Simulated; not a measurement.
Fr5+, 82 electrons, occupied as [Hg] 6p2. Method: Dirac Kohn-Sham, LDA (Slater exchange, Perdew-Wang correlation), spin-unpolarised, spherical densities, finite nucleus; open shells fill j = l - 1/2 first; Fermi nuclear charge, rms radius 5.6951 fm; computed with a radial shooting solver on a logarithmic mesh with Libxc functionals.

Normalised radial functions P(r) = r R(r) (large component), r in bohr:

r           5p1/2    5d3/2
0.001403   0.0248   0.0001
0.002178   0.0388   0.0003
0.003382   0.0623   0.0007
0.005251   0.1014   0.0021
0.008219   0.1652   0.0060
0.01276    0.2548   0.0171
0.01981    0.3504   0.0467
0.03101    0.3704   0.1187
0.04815    0.1665   0.2528
0.07477   -0.2875   0.4058
0.1161    -0.5202   0.3607
0.1817     0.1342  -0.1328
0.2821     0.7667  -0.6145
0.4381    -0.2043  -0.1310
0.6857    -1.3313   0.9234
1.065     -0.8502   1.0592
1.653     -0.1633   0.4481
2.567     -0.0075   0.0676
4.018     0.0000   0.0022
6.238     0.0000   0.0000

5p1/2: eigenvalue -222.64 eV, 3 radial nodes at r = 0.0576, 0.171, 0.413 bohr, <r> = 0.787 bohr, 90 % of the charge inside 1.13 bohr. 5d3/2: eigenvalue -112.59 eV, 2 radial nodes at r = 0.166, 0.463 bohr, <r> = 1.01 bohr, 90 % of the charge inside 1.48 bohr.

The run behind this took 0.22 s of wall time on one thread (processor not recorded).
